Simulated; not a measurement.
Neutral astatine inside a hard spherical wall (all orbitals vanish at R), configuration held at [Hg] 6p5 and not refilled when levels cross. Method: scalar-relativistic Kohn-Sham, LDA (Slater exchange, VWN5 correlation), spin-polarised, spherical densities, finite nucleus; open shells are filled with parallel spins first (spin-orbit coupling, left out, can overturn this in heavy ions); Fermi nuclear charge, rms radius 5.5391 fm; computed with a radial shooting solver on a logarithmic mesh with Libxc functionals. Eigenvalues in eV for spin up, with the zero of energy where the potential of the charges vanishes at infinity; a dash marks a level that is unbound or too diffuse for the functional's potential to be trusted. A positive occupied level is held by the wall or, in an anion where self-interaction has pushed it up, behind a barrier. The pressure on the wall is -dE/dV.

| R (bohr) | E (hartree) | kinetic (hartree) | e(5p) | e(5d) | e(6s) | e(6p) | e(7s, empty) | e(6d, empty) | pressure (GPa) |
|---|---|---|---|---|---|---|---|---|---|
| free | -22848.0396 | 26076.165 | -116.94 | -39.798 | -19.846 | -7.074 | -0.763 | - | 0 |
| 20 | -22848.0396 | 26076.165 | -116.94 | -39.798 | -19.846 | -7.074 | -0.761 | 0.786 | < 0.0001 |
| 12 | -22848.0396 | 26076.165 | -116.94 | -39.797 | -19.845 | -7.073 | -0.632 | 1.317 | 0.000159 |
| 8 | -22848.0376 | 26076.185 | -116.82 | -39.685 | -19.747 | -6.981 | 0.502 | 2.494 | 0.102 |
| 6 | -22848.0067 | 26076.408 | -115.92 | -38.801 | -19.007 | -6.231 | 4.245 | 5.056 | 3.00 |
| 4 | -22847.4403 | 26079.321 | -109.50 | -32.662 | -13.813 | 0.211 | 26.651 | 17.897 | 135 |
| 3.5 | -22846.7181 | 26082.563 | -104.81 | -28.278 | -9.533 | 5.994 | 44.584 | 27.828 | 411 |

Timing: 7 timed runs behind this took 0.35 to 0.41 s of wall time each (median 0.37 s), on one thread (processor not recorded).
